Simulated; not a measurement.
Fractional charge and spin in the 7s shell of fermium: the spin-up occupation runs from 0 to 1 and the spin-down occupation from 0 to 1; the fullest corner is Fm, [Rn] 5f(up 6, down 6) 7s(up 1, down 1). Calculated with a radial shooting solver on a logarithmic mesh with Libxc functionals: scalar-relativistic Kohn-Sham, LDA (Slater exchange, Perdew-Wang correlation), spin-polarised, spherical densities, finite nucleus; Fermi nuclear charge, rms radius of each element as measured or else 0.836 A^(1/3) + 0.57 fm. Energy (eV) above the fullest corner. The planes named below are the two flat planes that join the four corners, with an edge along up + down = one added electron.

\begin{tabular}{lrrrrr}
down \ up & 0 & 0.25 & 0.5 & 0.75 & 1 \\ \hline
0 & 19.849 & 16.054 & 12.609 & 9.527 & 6.810 \\
0.25 & 16.054 & 12.664 & 9.626 & 6.944 & 4.618 \\
0.5 & 12.609 & 9.626 & 6.988 & 4.699 & 2.755 \\
0.75 & 9.527 & 6.944 & 4.699 & 2.791 & 1.217 \\
1 & 6.810 & 4.618 & 2.755 & 1.217 & 0.000 \\
\end{tabular}

Corners above the fullest one (they belong to Fm+ and the next ion): (up 1, down 0) 6.810 eV, (up 0, down 1) 6.810 eV, (up 0, down 0) 19.849 eV. With half an added electron in each spin the energy lies 0.179 eV from the planes, and with half an added electron in spin up alone -0.720 eV. The planes are only a guide here: the flat-plane condition holds for ground states with one frontier orbital, while other shells are open and held unpolarised.

Timing: 15 timed runs behind this needed 0.34 to 2.9 s of wall time each (median 0.35 s), on one thread (processor not recorded).
